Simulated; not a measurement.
`O[SiH](O)C[SiH2]Cl` + NH₃ → `N[SiH](O)O` + `C[SiH2]Cl`  (ligand exchange at the Si–C bond)

Calculated with an electronic-structure code (gas phase, PBE0-D4/def2-TZVP geometries, no zero-point term in ΔE). CCSD(T)/CBS adds triple-zeta CCSD(T) − MP2 to the extrapolated MP2 energy (def2 sets, frozen cores). This one scheme is used for every species. Functionals use def2-TZVPP. B3LYP here is the variant with VWN-RPA as its local correlation; programs differ in this. Each species was taken in one conformer, which may not be the lowest.

`O[SiH](O)C[SiH2]Cl`:

Cartesian coordinates in Å:
```
O 0.453 -0.509 1.877
Si 0.566 0.811 0.901
O 2.002 0.920 0.121
C -0.859 0.611 -0.281
Si -0.965 -1.035 -1.132
Cl 0.876 -1.502 -1.976
H 1.106 -0.610 2.570
H 0.484 2.062 1.689
H 2.169 0.253 -0.551
H -1.796 0.744 0.273
H -0.809 1.403 -1.035
H -1.301 -2.129 -0.196
H -1.928 -1.019 -2.260
```

NH₃:

Z-matrix (Å, degrees):
```
N
H 1 1.013
H 1 1.013 2 107.1
H 1 1.013 2 107.1 3 -114.5
```

`N[SiH](O)O`:

Cartesian coordinates in Å:
```
N 0.169 0.057 -1.245
Si -0.168 0.364 0.407
O 1.235 0.159 1.231
O -1.407 -0.620 0.838
H -0.590 0.004 -1.907
H 0.985 0.466 -1.672
H -0.622 1.714 0.789
H 1.760 -0.613 1.013
H -1.362 -1.531 0.544
```

`C[SiH2]Cl`:

Z-matrix (Å, degrees):
```
C
Si 1 1.857
H 1 1.092 2 110.8
H 1 1.094 2 110.0 3 119.8
H 1 1.092 2 110.8 3 -120.4
Cl 2 2.062 1 109.6 3 60.1
H 2 1.483 1 111.6 3 178.7
H 2 1.483 1 111.5 3 -58.5
```

CCSD(T)/CBS gives -48.0 kJ/mol.

Problem. Another level gave -60.4 kJ/mol. Which?
A. PBE-D4/def2-TZVPP
B. B2PLYP/def2-TZVPP
C. B3LYP/def2-TZVPP
D. MP2/def2-TZVPP

Solution. C. B3LYP -60.4, PBE-D4 -41.1, MP2/def2-TZVPP -47.9, B2PLYP -56.2 kJ/mol.

Largest T1 diagnostic among the species: 0.011.

The D4 term adds +12.9 kJ/mol with B3LYP and +7.6 kJ/mol with PBE0; it sums over pairs of atoms, weighted by their polarisabilities, and B3LYP, whose exchange is more repulsive, gets the larger term. In def2-TZVPP, CCSD(T) changes the Hartree–Fock value by +21.4 kJ/mol (the triples alone add +3.5 kJ/mol) and MP2 changes it by +21.7 kJ/mol.

CCSD(T)/CBS has its own doubt, a few kJ/mol and more with outer-core shells, so smaller differences from it don't rank the levels.

Wall times of runs on species here (4 to 13 atoms): PBE-D4/def2-TZVPP single point (4 runs), 1.1 to 2.5 s each on 2 threads, plus one NVIDIA H100 GPU for one of the runs; PBE0-D4/def2-TZVPP single point (4 runs), 0.46 to 3.1 s each on 2 threads, plus one NVIDIA H100 GPU for one of the runs; PBE0-D4/def2-TZVP relaxation (4 runs), 2.4 to 41 s each on 2 threads, plus one NVIDIA H100 GPU for one of the runs; PBE0-D4/def2-TZVP vibrational analysis (3 runs), 7.5 s to 1.7 min each on 2 threads. The processor was AMD EPYC 7R13 (where recorded). Some hosts and some GPUs were shared with other jobs. The program was a development build.
